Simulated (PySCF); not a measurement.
Ds⁷¹⁺: ionisation energy

Ds⁷¹⁺ [Kr] 4d3 [4d3/2^3, M_J = 3/2] → Ds⁷²⁺ [Kr] 4d2 [4d3/2^2, M_J = 2], as a difference of total energies. All numbers are calculated (PySCF 2.14, the two-component X2C-1e Hamiltonian, in an uncontracted even-tempered set (15 s from 15 bohr⁻², ratio 2.8; 14 p from 19 bohr⁻², ratio 2.8; 9 d from 19 bohr⁻², ratio 2.8; 3 f from 71 bohr⁻², ratio 3)). Correlated levels: [Ar] 3d10 frozen; the 86 highest virtual spinors dropped. "Screened" scales the spin-orbit matrix elements by Boettger's factors to mimic the two-electron term; Breit and QED terms are absent.

```tsv
method	ionisation energy (eV)
GHF (spin-free)	5317.9
GMP2 (spin-free)	5317.6
GHF (screened spin-orbit)	5394.8
GMP2 (screened spin-orbit)	5395.3
```

Breit and QED terms and the two-electron picture change are absent.

The spin-free rows relax to the high-spin LS determinant and lack the spin-orbit shift.

The labels give the starting determinants; with spin-orbit coupling the two ends relaxed to ⟨J²⟩ = 3.75, ⟨L²⟩ = 7.84, ⟨S²⟩ = 2.50 and ⟨J²⟩ = 6.00, ⟨L²⟩ = 10.46, ⟨S²⟩ = 1.99.

For comparison: 5400 ± 60 eV (theoretical estimate listed by NIST; NIST Atomic Spectra Database, ionization energies).
